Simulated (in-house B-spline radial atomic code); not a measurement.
## Binding energies in Es⁷³⁺

NIST's tabulated ground configuration is [Ar] 3d8; each binding energy is the energy of the ion with one electron taken from that subshell, relaxed, less that of the parent. Method: Dirac-Hartree-Fock, average of configuration, Fermi nucleus of rms radius 5.85048 fm. Calculated with a B-spline radial code for spherical atoms. Energies include first-order Breit, QED and recoil terms.

```csv
subshell,X-ray name,binding energy (eV),-ε (eV),relaxation (eV)
1s,K,143904,144915.1,58.2
2s,L1,32141.4,32300.6,19.1
2p1/2,L2,31252.4,31417.4,24.2
2p3/2,L3,25724.3,25817.7,18.1
3s,M1,11923.7,11960.5,2.9
3p1/2,M2,11539.9,11577.1,3.7
3p3/2,M3,10144.3,10164.7,2.5
3d,"M4,5",9447.3,9461.8,3.5
```

Relaxation = -ε minus the binding energy without Breit, QED and recoil terms.

Emission lines follow as differences of binding energies, with λ = 12398.42 eV·Å / E:

```tsv
line	holes	energy (eV)	wavelength (Å)
K-L3	1s → 2p3/2	118179.6	0.10491
K-L2	1s → 2p1/2	112651.5	0.11006
K-M3	1s → 3p3/2	133759.6	0.092692
L1-M3	2s → 3p3/2	21997.1	0.56364
L3-M1	2p3/2 → 3s	13800.6	0.8984
```

Q: What screening constant σ does Moseley's law, E = (3/4)·13.6057 eV·(Z - σ)², need for K-L3?

A: σ = -8.62.

Moseley's non-relativistic formula needs a falling, then negative, screening constant for heavy elements, because relativity binds the 1s electron more strongly than the formula allows.

Q: What does it cost to remove both a 2s and a 2p1/2 electron?

A: 63853 eV, which is 458.9 eV more than the two single binding energies together.

Q: What does it cost to remove both a 2p1/2 and a 3p3/2 electron?

A: 41629 eV, which is 232.5 eV more than the two single binding energies together.

Q: What does it cost to remove both a 2p1/2 and a 3d electron?

A: 40943 eV, which is 243.4 eV more than the two single binding energies together.

Time and hardware: 14 timed runs behind this took 0.23 to 0.53 s of wall time each (median 0.26 s), on one thread (processor not recorded).
